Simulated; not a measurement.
Ideal-gas functions of ClGeH$_{3}$O$_{2}$ (`[OH][GeH]([OH])[Cl]`) at 800 K and 1 bar, from a frequency run at PBE0-D4/def2-TZVP.

Molar mass 143.08 g/mol, point group C1 (symmetry number 1), electronic degeneracy 1, moments of inertia 89.419, 176.525, 228.11 u Å². Harmonic wavenumbers (cm⁻¹, unscaled): 136, 175, 199, 236, 298, 421, 699, 710, 735, 757, 923, 943, 2229, 3884, 3890.

Use S(trans) = R[1.5 ln M + 2.5 ln T − 1.1517]; rotational temperatures θ = 24.2544 K / I; S(rot) = R[ln(√π/σ · √(T³/θAθBθC)) + 1.5]; for each mode x = 1.438777 ν̃/T, S = R[x/(eˣ − 1) − ln(1 − e⁻ˣ)] and H = RT x/(eˣ − 1); 1 cm⁻¹ = 0.0119627 kJ/mol; R = 8.31446 J/(mol·K).

Task: By hand: the entropy, in J/(mol·K).

Result: Translation 191.3. Rotation: θ = 0.2712, 0.1374, 0.1063 K, giving 123.6. Vibration, mode by mode: 20.04, 17.96, 16.90, 15.50, 13.60, 10.82, 6.94, 6.82, 6.57, 6.36, 4.99, 4.85, 0.77, 0.06, 0.06, in all 132.3. Electronic 0.0. Sum 447.2 J/(mol·K).

Task: By hand: H − E and G − E in kJ/mol, counted from the electronic energy.

Result: Zero-point energy ½ × 16235 × 0.0119627 = 97.1; thermal vibration 50.5; translation, rotation and pV give 4 RT = 26.6. H − E = 174.2 kJ/mol, and G − E = 174.2 − 800 × 447.2/1000 = -183.6 kJ/mol.

Vibration gives 30 % of the entropy, 20.0 J/(mol·K) of it from the mode under 150 cm⁻¹: soft modes count most, and the harmonic formula is weakest for them. The sum counts one conformer and one mirror image; others add a mixing term.

Wall times of runs on this molecule (7 atoms): PBE0-D4/def2-TZVP relaxation, 36 s; PBE0-D4/def2-TZVP vibrational analysis, 95 s. They ran on 2 threads of AMD EPYC 7R13. The hosts were shared with other jobs. The program was a development build.
